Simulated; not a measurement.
The gradient vanishes at this geometry of [HfH3]+.

```xyz
4

Hf     0.0000     0.0000     0.0000
H      1.8101     0.0000     0.0000
H     -0.9050     1.5676     0.0000
H     -0.9050    -1.5676     0.0000
```
Charge +1, spin multiplicity 1.

**Question.** A frequency calculation with PBE/def2-TZVP with def2 ECPs, restricted as run follows. What does it show?

**Answer.** First-order saddle, 577i cm⁻¹. Vibrational wavenumbers (cm⁻¹): 577i, 838, 838, 1780, 1780, 1813. The lowest imaginary mode moves mainly H2, H3, H4. Stepping along it and relaxing lowers the energy by 0.48 eV: the bonds are kept, in a shape that is pyramidal, angles summing to 300° (that point against this one: sorted bond angles differing by up to 20°), and the point group is then C3v (minimum). Spin–orbit coupling is left out, which matters for heavy atoms.
